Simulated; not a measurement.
Reactions of `C[SiH2]C(F)F`.

Gas-phase electronic energies from the program, PBE0-D4/def2-TZVP geometries. CBS: MP2 limit from def2 TZ/QZ plus the TZ coupled-cluster correction, frozen cores. This one scheme is used for every species, atoms too. DFT in def2-TZVPP. No spin–orbit coupling; open shells (•) take unrestricted orbitals. Spin–orbit coupling would lower the free atoms: a little for C, F, Si. def2 core potentials past Kr. Bonds to I, Se are less sure, by a few kJ/mol each and by 10 to 20 or more in all where they break to atoms, as the def2 sets lack core-valence functions. Scalar relativity is left out up to krypton. Each species was taken in one conformer, which may not be the lowest.

| reaction | PBE0-D4 (eV) | PBE-D4 (eV) |
| --- | --- | --- |
| `C[SiH2]C(F)F` + H₂ → `C[SiH2]CF` + H–F | -0.80 | -0.71 |
| `C[SiH2]C(F)F` + `N[SiH](O)O` → `C[SiH2]N[SiH](O)O` + difluoromethane | -0.88 | -0.79 |
| `C[SiH2]C(F)F` + H₂S → `C[SiH2]C(F)S` + H–F | -0.24 | -0.24 |
| `C[SiH2]C(F)F` + H₂O → `O[SiH2]C(F)F` + CH₄ | -0.91 | -0.90 |
| `C[SiH2]C(F)F` + `C[NH][Al]([OH])[OH]` → `C[N](C)[Al]([OH])[OH]` + `FC(F)[SiH3]` | 0.77 | 0.74 |
| `C[SiH2]C(F)F` + HI → `FC(F)I` + `C[SiH3]` | 0.27 | 0.21 |
| `C[SiH2]C(F)F` → `FC(F)[SiH3]` + `[CH2]` (triplet) | 4.97 | 5.05 |
| `C[SiH2]C(F)F` + SiH₄ → `FC(F)[SiH2][SiH3]` + CH₄ | -0.15 | -0.19 |
| `C[SiH2]C(F)F` + `B[SeH]` → `B[Se][SiH2]C` + difluoromethane | -0.96 | -0.89 |
| `C[SiH2]C(F)F` → 2 C• + 2 F• + 6 H• + Si• | 40.94 | 41.71 |

Give the CCSD(T)/CBS values in the same order. (Best estimate.)

The calculation gave: -0.88, -0.93, -0.31, -0.96, 0.78, 0.28, 4.99, -0.06, -0.96, 40.99 eV.

Largest T1 diagnostic: 0.013, for `FC(F)[SiH2][SiH3]`.

Wall-clock times of runs on species here (2 to 15 atoms): PBE0-D4/def2-TZVPP single point (23 runs), 0.05 to 13 s each on 2 to 4 threads, plus one NVIDIA H100 GPU for one of the runs; PBE0-D4/def2-TZVP relaxation (23 runs), 0.15 to 74 s each on 2 to 4 threads, plus one NVIDIA H100 GPU for one of the runs. They ran on various AMD EPYC, Arm Neoverse and Intel Xeon processors (where recorded). Some hosts and some GPUs were shared with other jobs. The program was a development build.
